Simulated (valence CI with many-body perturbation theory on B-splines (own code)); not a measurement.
Ra⁷³⁺: E2, M1 decay

Computed by relativistic CI+MBPT: five valence electrons over a frozen Dirac-Fock core [Ne], radial functions for each j: 11 s, 11 p, 10 d, 8 f, 5 g, 2 h, with the one-electron correlation potential Σ1 (screened to all orders), the two-electron term Σ2, the three-electron term Σ3, Breit, model QED; selected single and double excitations, second order for the rest, scaled by the run's own slope (own B-spline code, finite nucleus).

No measured spectrum was set against this ion. As an estimate, large intervals hold to a few tenths of a per cent, small ones and those within an open d or f shell to about a per cent. Among the levels kept, up to 3300 cm⁻¹ of a level comes from second order outside the variational space, and about a tenth of that is noise between levels of different J, which matters for small intervals.

Lines 1 to 27 of 27 in falling wavelength, among levels below 2543.9 eV, chosen from the decays that carry over 1 % of a level's rate. Wavelengths and rates use the calculated energies. Electric multipoles are in the length gauge, E1 and E2 with the static RPA response of the core. S is in atomic units (e²a₀⁴ for E2 and M2, e²a₀⁶ for E3), for M1 in squared Bohr magnetons. Weak lines are less certain than strong ones. Lines between different terms over intervals too small for the method are left out, as are lines whose strength nearly cancels.

Levels are named by their leading jj configuration (3d3/2^4 stands for four electrons in 3d with j = 3/2), which in mixed levels can hold well under half, so a name can repeat and another be missing. Letters in brackets count levels of one name in rising energy.

```csv
λ vac (Å),Upper,Lower,Type,A (s⁻¹),S (a.u.)
68.06,(3s^2 3p1/2 3p3/2 3d5/2) J=9/2,(3s^2 3p1/2 3p3/2 3d3/2) J=7/2,M1,3.45e+07,4.03e+00
15.80,(3s^2 3p3/2^2 3d5/2) J=7/2,(3s^2 3p1/2 3p3/2 3d5/2) J=7/2 [b],M1,4.48e+08,5.24e-01
15.77,(3s^2 3p3/2^2 3d5/2) J=9/2,(3s^2 3p1/2 3p3/2 3d5/2) J=7/2 [b],M1,1.38e+09,2.00e+00
15.71,(3s^2 3p1/2 3p3/2 3d5/2) J=7/2 [a],(3s^2 3p1/2^2 3d5/2) J=5/2,M1,2.85e+09,3.27e+00
15.40,(3s^2 3p1/2 3p3/2 3d5/2) J=9/2,(3s^2 3p1/2^2 3d5/2) J=5/2,E2,1.09e+08,8.44e-04
15.37,(3s^2 3p1/2 3p3/2 3d3/2) J=5/2 [a],(3s^2 3p1/2^2 3d3/2) J=3/2,M1,1.57e+09,1.27e+00
15.31,(3s^2 3p3/2^2 3d5/2) J=7/2,(3s^2 3p1/2 3p3/2 3d5/2) J=5/2 [a],M1,2.38e+09,2.54e+00
15.29,(3s^2 3p1/2 3p3/2^2) J=3/2,(3s^2 3p1/2^2 3p3/2) J=3/2,M1,4.87e+09,2.58e+00
15.29,(3s^2 3p1/2 3p3/2^2) J=3/2,(3s^2 3p1/2^2 3p3/2) J=3/2,E2,6.05e+07,1.81e-04
15.28,(3s^2 3p1/2 3p3/2 3d3/2) J=1/2 [a],(3s^2 3p1/2^2 3d3/2) J=3/2,M1,3.10e+09,8.20e-01
15.25,(3s^2 3p3/2^2 3d5/2) J=5/2 [a],(3s^2 3p1/2 3p3/2 3d5/2) J=3/2 [b],M1,1.76e+09,1.39e+00
15.20,(3s^2 3p3/2^2 3d5/2) J=7/2,(3s^2 3p1/2 3p3/2 3d5/2) J=9/2,M1,5.74e+08,5.98e-01
15.17,(3s^2 3p3/2^2 3d5/2) J=9/2,(3s^2 3p1/2 3p3/2 3d5/2) J=9/2,M1,2.03e+09,2.63e+00
15.09,(3s^2 3p1/2 3p3/2 3d3/2) J=7/2,(3s^2 3p1/2^2 3d3/2) J=3/2,E2,1.29e+08,7.21e-04
15.03,(3s^2 3p1/2 3p3/2^2) J=5/2,(3s^2 3p1/2^2 3p3/2) J=3/2,M1,8.20e+08,6.19e-01
15.03,(3s^2 3p1/2 3p3/2^2) J=5/2,(3s^2 3p1/2^2 3p3/2) J=3/2,E2,2.21e+08,9.08e-04
14.95,(3s^2 3p3/2^2 3d5/2) J=1/2,(3s^2 3p1/2 3p3/2 3d5/2) J=3/2 [a],M1,4.50e+09,1.11e+00
14.92,(3s^2 3p3/2^2 3d5/2) J=7/2,(3s^2 3p1/2 3p3/2 3d5/2) J=7/2 [a],M1,1.57e+09,1.55e+00
14.89,(3s^2 3p3/2^2 3d5/2) J=9/2,(3s^2 3p1/2 3p3/2 3d5/2) J=7/2 [a],M1,1.59e+09,1.95e+00
14.68,(3s^2 3p1/2 3p3/2^2) J=1/2,(3s^2 3p1/2^2 3p3/2) J=3/2,M1,2.62e+09,6.16e-01
14.68,(3s^2 3p1/2 3p3/2^2) J=1/2,(3s^2 3p1/2^2 3p3/2) J=3/2,E2,1.76e+08,2.15e-04
14.60,(3s^2 3p3/2^2 3d5/2) J=5/2 [a],(3s^2 3p1/2 3p3/2 3d5/2) J=5/2 [a],M1,3.54e+08,2.45e-01
14.53,(3s^2 3p3/2^2 3d5/2) J=5/2 [a],(3s^2 3p1/2 3p3/2 3d5/2) J=3/2 [a],M1,4.58e+08,3.13e-01
14.50,(3s^2 3p3/2^2 3d5/2) J=5/2 [a],(3s^2 3p1/2 3p3/2 3d5/2) J=9/2,E2,1.73e+08,5.95e-04
14.24,(3s^2 3p3/2^2 3d5/2) J=5/2 [a],(3s^2 3p1/2 3p3/2 3d5/2) J=7/2 [a],M1,2.79e+09,1.80e+00
9.186,(3s 3p1/2^2 3d3/2^2) J=5/2,(3s^2 3p1/2^2 3d3/2) J=3/2,E2,1.94e+09,6.79e-04
9.007,(3s 3p1/2^2 3d3/2^2) J=1/2,(3s^2 3p1/2^2 3d3/2) J=3/2,E2,1.46e+09,1.55e-04
```

Timing: the calculation behind this took 2.3 min of wall time on one thread of Intel Xeon Platinum 8559C (Emerald Rapids). The host was shared, so the time is rough.
